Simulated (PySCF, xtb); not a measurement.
Si(CCH)(F)2(H) (C₂H₂F₂Si), SMILES C#C[SiH](F)F.

GFN2-xTB in xtb at its own geometry gives an orbital gap of 5.67 eV and a dipole moment of 2.62 D.

Coordinates come from a PBE-D3(BJ)/def2-SVP optimisation.

Q: What does M06-2X/def2-TZVP in PySCF give? (Estimate from the structure and the level; the computed values follow.)

A: gap 10.13 eV (levels -10.23 and -0.10 eV), dipole 2.51 D.
